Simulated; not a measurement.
Te4+, 48 electrons, occupied as [Ar] 3d10 4s2 4p5 4d10 5s2 5d1 (not the ground configuration).

All-electron calculation, Dirac Kohn-Sham, OLYP, spin-unpolarised, spherical densities, finite nucleus; open shells fill j = l - 1/2 first; Fermi nuclear charge, rms radius 4.7423 fm. Program: a radial shooting solver on a logarithmic mesh with Libxc functionals.

Energy parts (eV):
total: -184792.411
kinetic: 195429.054
electron-nucleus: -446238.395
Hartree: 70826.692
exchange-correlation: -4809.762

Orbitals (lengths in bohr, moments of r in powers of bohr; r(90%) holds 90 % of the orbital's charge):
| orbital | occ. | eigenvalue (eV) | <r^4> | <r^2> | r(90%) |
|---|---|---|---|---|---|
| 1s1/2 | 2 | -31662.90 | 2.873e-06 | 0.001048 | 0.0500 |
| 2s1/2 | 2 | -4907.930 | 0.0004913 | 0.01687 | 0.185 |
| 2p1/2 | 2 | -4603.021 | 0.0003146 | 0.01250 | 0.165 |
| 2p3/2 | 4 | -4328.525 | 0.0003749 | 0.01379 | 0.173 |
| 3s1/2 | 2 | -1023.998 | 0.02134 | 0.1183 | 0.473 |
| 3p1/2 | 2 | -898.5629 | 0.02044 | 0.1131 | 0.469 |
| 3p3/2 | 4 | -847.2921 | 0.02341 | 0.1213 | 0.485 |
| 3d3/2 | 4 | -626.1741 | 0.01929 | 0.1025 | 0.463 |
| 3d5/2 | 6 | -615.4266 | 0.02013 | 0.1049 | 0.468 |
| 4s1/2 | 2 | -220.1293 | 0.6190 | 0.6496 | 1.09 |
| 4p1/2 | 2 | -176.6296 | 0.7709 | 0.7140 | 1.16 |
| 4p3/2 | 3 | -166.6479 | 0.8805 | 0.7631 | 1.20 |
| 4d3/2 | 4 | -96.5224 | 1.653 | 0.9975 | 1.40 |
| 4d5/2 | 6 | -94.9351 | 1.725 | 1.019 | 1.42 |
| 5s1/2 | 2 | -57.7715 | 18.75 | 3.618 | 2.56 |
| 5p1/2 | 0 | -46.2056 | 29.35 | 4.492 | 2.87 |
| 5p3/2 | 0 | -44.6326 | 32.93 | 4.764 | 2.96 |
| 5d3/2 | 1 | -28.5557 | 97.88 | 8.114 | 3.91 |
| 5d5/2 | 0 | -28.3579 | 100.8 | 8.238 | 3.93 |
| 4f5/2 | 0 | -25.7530 | 34.31 | 3.985 | 3.02 |
| 4f7/2 | 0 | -25.6830 | 34.86 | 4.022 | 3.03 |
| 6s1/2 | 0 | -25.2580 | 311.6 | 15.17 | 5.16 |
| 6d3/2 | 0 | -15.3911 | 1139 | 28.87 | 7.11 |
| 6d5/2 | 0 | -15.3141 | 1158 | 29.11 | 7.14 |

The highest occupied level is 5d3/2 at -28.556 eV. The configuration is held as typed, so some empty levels lie below it. Summed over all electrons, <r^2> = 32.57 bohr^2, which gives a Langevin (diamagnetic) susceptibility term of -25.8 x 10^-6 cm^3/mol.

Run time: the run behind this needed 0.17 s on one thread (processor not recorded).
